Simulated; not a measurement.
Abstraction of H: C2H4Sn + GeH(CH2)(CH3)2 → C2H3Sn + GeH(CH3)3

Gas-phase species: C2H4Sn `C#[C][SnH3]`, singlet; GeH(CH2)(CH3)2, doublet; C2H3Sn `C#[C][SnH2]`, doublet; GeH(CH3)3, singlet. A radical takes H: the energy is the difference in strength between the Sn–H bond broken and the C–H bond made.

Shapes, held fixed at every level: PBE0-D4/def2-TZVP. Flexible molecules stand in one conformer, not always the lowest. Programs: an electronic-structure code. The zero-point and thermal change to 298 K, harmonic and unscaled (PBE0-D4/def2-TZVP), is +13.8 kJ/mol.

Task: Estimate ΔH(298 K) of this reaction.

Result: The highest level, CCSD(T)/def2-TZVPP, gives ΔH(298 K) = -105.1 kJ/mol; the levels span -119.0 to -80.7. The column of differences is taken from that level and isn't an error. No measured value is set beside it here. Spin contamination: C2H3Sn (⟨S²⟩ up to 0.79). Open shells run unrestricted. For atoms past krypton def2 sets carry core potentials with scalar relativity. Relativity is left out for Ge. Outer-core shells of Ge, Sn are correlated, in sets that cover them unevenly.

```csv
level,kind,ΔH(298 K) (kJ/mol),less CCSD(T)/def2-TZVPP
MP2/def2-SVP,perturbation theory,-113.7,-8.6
MP2/def2-TZVPP,perturbation theory,-111.4,-6.3
HF/def2-SVP,Hartree–Fock,-80.7,+24.4
PBE-D4/def2-TZVPP,GGA,-119.0,-13.9
r2SCAN-D4/def2-TZVPP,meta-GGA,-105.9,-0.8
B3LYP-D4/def2-TZVPP,global hybrid,-111.3,-6.2
wB97M-V/def2-TZVPP,range-separated hybrid,-113.7,-8.6
CCSD(T)/def2-TZVPP,coupled cluster or CI,-105.1,0.0
```

Time and hardware: 28 timed runs behind this (inputs of 6 to 14 atoms) needed 1.5 s to 2.8 min of wall time each (median 8.8 s), on 2 to 4 threads of Intel Xeon Platinum 8488C (where recorded), plus one NVIDIA H100 GPU for 8 of the runs. Some hosts and some GPUs were shared, and the program was a development build.
